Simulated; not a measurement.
All-electron atom: the plutonium ion Pu2+ in [Rn] 5f6.

Method: scalar-relativistic Kohn-Sham, PBE, spin-unpolarised, spherical densities, point nucleus; computed with a radial shooting solver on a logarithmic mesh with Libxc functionals.

Energy parts (hartree):
total: -29570.3876
kinetic: 35163.4487
electron-nucleus: -75172.4303
Hartree: 10929.1698
exchange-correlation: -490.5758

Orbitals (lengths in bohr, moments of r in powers of bohr; r(90%) holds 90 % of the orbital's charge):
| orbital | occ. | eigenvalue (hartree) | r(90%) |
|---|---|---|---|
| 1s | 2 | -4498.990 | 0.0245 |
| 2s | 2 | -848.4851 | 0.0867 |
| 2p | 6 | -698.8761 | 0.0851 |
| 3s | 2 | -216.0274 | 0.210 |
| 3p | 6 | -174.7464 | 0.221 |
| 3d | 10 | -140.2910 | 0.208 |
| 4s | 2 | -56.05692 | 0.442 |
| 4p | 6 | -42.59475 | 0.482 |
| 4d | 10 | -29.50999 | 0.511 |
| 4f | 14 | -15.78934 | 0.526 |
| 5s | 2 | -12.88213 | 0.901 |
| 5p | 6 | -8.68016 | 1.02 |
| 5d | 10 | -4.38053 | 1.23 |
| 5f | 6 | -0.55909 | 2.27 |
| 6s | 2 | -2.29366 | 2.01 |
| 6p | 6 | -1.31334 | 2.55 |

The highest occupied level is 5f at -15.214 eV. For comparison, the ionisation energy in NIST's Atomic Spectra Database is 21.1 eV (semi-empirical). In exact Kohn-Sham theory the highest level is minus the ionisation energy, but local and semilocal functionals leave it too shallow, through self-interaction and a potential that decays too fast; potentials with the right tail come closer. Summed over all electrons, <r^2> = 57.01 bohr^2, which gives a Langevin (diamagnetic) susceptibility term of -45.2 x 10^-6 cm^3/mol. The density falls to 0.001 e/bohr^3 at r = 3.75 bohr.

Beside tabulated values, note that spin-unpolarised runs miss the spin-polarisation part of the exchange energy of open shells, and scalar-relativistic runs lack spin-orbit coupling.

The calculation behind this took 0.22 s of wall time on one thread (processor not recorded).
